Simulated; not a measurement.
Problem. The table gives one normalised radial function P(r) = r R(r) (large component) of Mc in [Rn] 5f14 6d10 7s2 7p3 (r in bohr). Calculated with a radial shooting solver on a logarithmic mesh with Libxc functionals: Dirac Kohn-Sham, BLYP, spin-unpolarised, spherical densities, finite nucleus; open shells fill j = l - 1/2 first; Fermi nuclear charge, rms radius 6.1 fm (estimated from 0.836 A^(1/3) + 0.57 fm).

| r | P |
|---|---|
| 0.001168 | 0.0000 |
| 0.001371 | 0.0000 |
| 0.001622 | 0.0000 |
| 0.001903 | 0.0000 |
| 0.002251 | 0.0000 |
| 0.002642 | 0.0000 |
| 0.003125 | 0.0000 |
| 0.003668 | 0.0000 |
| 0.004339 | 0.0000 |
| 0.005091 | 0.0000 |
| 0.006023 | 0.0001 |
| 0.007068 | 0.0002 |
| 0.008361 | 0.0003 |
| 0.009811 | 0.0006 |
| 0.01161 | 0.0010 |
| 0.01362 | 0.0018 |
| 0.01598 | 0.0032 |
| 0.01891 | 0.0057 |
| 0.02219 | 0.0098 |
| 0.02625 | 0.0170 |
| 0.0308 | 0.0282 |
| 0.03644 | 0.0472 |
| 0.04276 | 0.0752 |
| 0.05058 | 0.1195 |
| 0.05936 | 0.1800 |
| 0.07021 | 0.2669 |
| 0.0824 | 0.3726 |
| 0.09747 | 0.5029 |
| 0.1144 | 0.6318 |
| 0.1353 | 0.7461 |
| 0.1588 | 0.8003 |
| 0.1878 | 0.7580 |
| 0.2204 | 0.5915 |
| 0.2607 | 0.2748 |
| 0.306 | -0.1351 |
| 0.362 | -0.6097 |
| 0.4248 | -1.0139 |
| 0.4985 | -1.2866 |
| 0.5897 | -1.3789 |
| 0.692 | -1.2870 |
| 0.8186 | -1.0566 |
| 0.9606 | -0.7823 |
| 1.136 | -0.5071 |
| 1.333 | -0.2988 |
| 1.577 | -0.1508 |
| 1.851 | -0.0689 |
| 2.19 | -0.0259 |
| 2.57 | -0.0087 |
| 3.04 | -0.0023 |
| 3.567 | -0.0005 |
| 4.22 | -0.0001 |
| 4.952 | 0.0000 |
| 5.858 | 0.0000 |
| 6.874 | 0.0000 |
| 8.132 | 0.0000 |
| 9.543 | 0.0000 |
| 11.29 | 0.0000 |
| 13.25 | 0.0000 |

Which n and l does it have? It may be an empty orbital.

Solution. n = 5, l = 3: the number of nodes gives n - l - 1 = 1, the rise at small r points to l (this Dirac orbital starts outside the nucleus as r^gamma with gamma = sqrt((l + 1)^2 - (Z/c)^2) = 3.91; the j = 7/2 orbital of l + 1 starts with the same power, but with a smaller coefficient, and then steepens), and the extent must fit the shell. The curve is that of 5f7/2; the two j differ most near the nucleus, where j = l - 1/2 has the larger amplitude, and in heavy atoms j = l - 1/2 is also the more compact. 5f7/2: eigenvalue -104.31 eV, 1 radial node at r = 0.291 bohr, <r> = 0.666 bohr, 90 % of the charge inside 0.996 bohr.

Cost: the run behind this needed 0.27 s of wall time on one thread (processor not recorded).
